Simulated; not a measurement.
The cluster Li₂Al₃⁻. Total charge -1; singlet. Geometry relaxed at PBE-D4/def2-TZVPD.

```xyz
5

Li    1.366   -0.863    0.811
Li   -0.152    1.838    0.143
Al    1.199    0.123   -1.712
Al   -1.245   -0.754    1.639
Al   -1.168   -0.344   -0.881
```

At PBE0-D4/def2-TZVPD a triplet of charge -1 lies 0.23 eV below the restricted singlet, each at its own geometry. The structure comes from a short search, and lower isomers may exist.

(1) Estimate the harmonic wavenumbers at RKS PBE-D4/def2-TZVPD (unscaled). Is this a minimum?

Answers

(1) 94, 125, 140, 149, 247, 282, 341, 346, 798 cm⁻¹. Yes, no mode is imaginary beyond noise. Zero-point energy 15.1 kJ/mol. It took 53 s on 4 threads of Arm Neoverse N1 on a shared host.
